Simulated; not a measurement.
# Molecular dynamics, step by step

CH4GeO2 (SMILES O=C=O.[GeH4]), singlet, revPBE-D4/STO-3G. Settings (timestep in fs, temperature in K, friction in 1/fs; T counts 24 degrees of freedom, while the starting velocities carry no drift of the centre of mass, so T starts below the set value):

```yaml
hamiltonian: {xc: {name: revPBE}, dispersion: d4}
md: {n_steps: 30, timestep: 1.0, temperature: 1000, ensemble: nvt_langevin, seed: 998, friction: 0.01, initial_velocities: maxwell_boltzmann}
```

Start (the SMILES describes the start alone):

```xyz
8
angstrom
O 0.4533 -0.9625 -2.0123
C -0.2067 -0.0942 -2.3993
O -0.8656 0.7734 -2.7868
Ge 0.1270 0.0534 1.4417
H -0.1412 0.6836 2.8148
H 0.2485 -1.4682 1.5831
H 1.4254 0.6256 0.8581
H -1.0406 0.3888 0.5006
```

```json
{"step": "0", "time (fs)": "0.00", "potential energy less the start (meV)": "0.0", "kinetic energy (meV)": "904.8", "T (K)": "875"}
{"step": "2", "time (fs)": "2.00", "potential energy less the start (meV)": "-397.4", "kinetic energy (meV)": "1120.1", "T (K)": "1083"}
{"step": "4", "time (fs)": "4.00", "potential energy less the start (meV)": "-637.8", "kinetic energy (meV)": "1361.9", "T (K)": "1317"}
{"step": "6", "time (fs)": "6.00", "potential energy less the start (meV)": "-710.9", "kinetic energy (meV)": "1434.7", "T (K)": "1387"}
{"step": "8", "time (fs)": "8.00", "potential energy less the start (meV)": "-867.2", "kinetic energy (meV)": "1455.5", "T (K)": "1408"}
{"step": "10", "time (fs)": "10.00", "potential energy less the start (meV)": "-604.2", "kinetic energy (meV)": "1197.5", "T (K)": "1158"}
{"step": "12", "time (fs)": "12.00", "potential energy less the start (meV)": "-34.5", "kinetic energy (meV)": "611.3", "T (K)": "591"}
{"step": "14", "time (fs)": "14.00", "potential energy less the start (meV)": "24.8", "kinetic energy (meV)": "532.8", "T (K)": "515"}
{"step": "16", "time (fs)": "16.00", "potential energy less the start (meV)": "-493.2", "kinetic energy (meV)": "1075.7", "T (K)": "1040"}
{"step": "18", "time (fs)": "18.00", "potential energy less the start (meV)": "-776.2", "kinetic energy (meV)": "1347.5", "T (K)": "1303"}
{"step": "20", "time (fs)": "20.00", "potential energy less the start (meV)": "-714.5", "kinetic energy (meV)": "1304.7", "T (K)": "1262"}
{"step": "22", "time (fs)": "22.00", "potential energy less the start (meV)": "-1175.0", "kinetic energy (meV)": "1717.4", "T (K)": "1661"}
{"step": "24", "time (fs)": "24.00", "potential energy less the start (meV)": "-880.2", "kinetic energy (meV)": "1373.9", "T (K)": "1329"}
{"step": "26", "time (fs)": "26.00", "potential energy less the start (meV)": "-152.1", "kinetic energy (meV)": "543.5", "T (K)": "526"}
{"step": "28", "time (fs)": "28.00", "potential energy less the start (meV)": "-126.6", "kinetic energy (meV)": "442.9", "T (K)": "428"}
{"step": "30", "time (fs)": "30.00", "potential energy less the start (meV)": "-797.9", "kinetic energy (meV)": "1134.8", "T (K)": "1097"}
```

Step 8, positions (Å) and forces (eV/Å):

```tsv
atom	x	y	z	Fx	Fy	Fz
O1	0.556	-1.044	-1.944	-1.508	1.226	-0.433
C2	-0.270	-0.162	-2.323	0.672	0.437	-0.527
O3	-0.944	0.801	-2.798	0.848	-1.680	0.928
Ge4	0.123	0.064	1.416	-0.698	1.842	-1.665
H5	-0.070	0.665	2.582	-0.425	1.028	1.395
H6	0.207	-1.195	1.600	-0.179	-3.082	0.172
H7	1.289	0.454	0.873	1.824	0.539	-0.324
H8	-0.664	0.554	0.336	-0.532	-0.309	0.454
```

Step 18, positions (Å) and forces (eV/Å):

| atom | x | y | z | Fx | Fy | Fz |
| --- | --- | --- | --- | --- | --- | --- |
| O1 | 0.616 | -1.125 | -1.913 | -3.113 | 2.804 | -0.778 |
| C2 | -0.272 | -0.229 | -2.230 | 0.972 | 0.512 | -1.194 |
| O3 | -0.984 | 0.740 | -2.733 | 2.146 | -3.331 | 1.933 |
| Ge4 | 0.113 | 0.088 | 1.388 | 1.986 | -1.407 | 1.257 |
| H5 | -0.002 | 0.848 | 2.524 | -0.189 | 0.113 | 0.666 |
| H6 | 0.011 | -1.335 | 1.570 | 0.039 | 0.668 | 0.051 |
| H7 | 1.406 | 0.400 | 0.881 | 0.284 | -0.256 | 0.183 |
| H8 | -0.595 | 0.529 | 0.431 | -2.123 | 0.899 | -2.117 |

Step 26, positions (Å) and forces (eV/Å):

```tsv
atom	x	y	z	Fx	Fy	Fz
O1	0.533	-1.110	-1.898	5.120	-5.758	2.406
C2	-0.220	-0.273	-2.215	0.801	-0.958	0.517
O3	-0.939	0.549	-2.608	-5.912	6.698	-2.974
Ge4	0.113	0.105	1.368	-0.884	1.320	-0.405
H5	0.023	0.909	2.669	-0.066	-1.050	-1.784
H6	-0.169	-1.260	1.575	0.063	0.407	0.062
H7	1.500	0.237	0.914	-1.288	0.009	0.166
H8	-1.006	0.593	0.290	2.167	-0.668	2.012
```

Last step (30):

O1  (0.535, -1.144, -1.873)
C2  (-0.203, -0.302, -2.198)
O3  (-0.976, 0.519, -2.587)
Ge4  (0.108, 0.111, 1.361)
H5  (0.012, 0.865, 2.597)
H6  (-0.233, -1.248, 1.579)
H7  (1.506, 0.195, 0.872)
H8  (-0.944, 0.549, 0.431)
(Å)

The run took about 14 s on 4 CPU threads of an Arm Neoverse V1 (shared host).
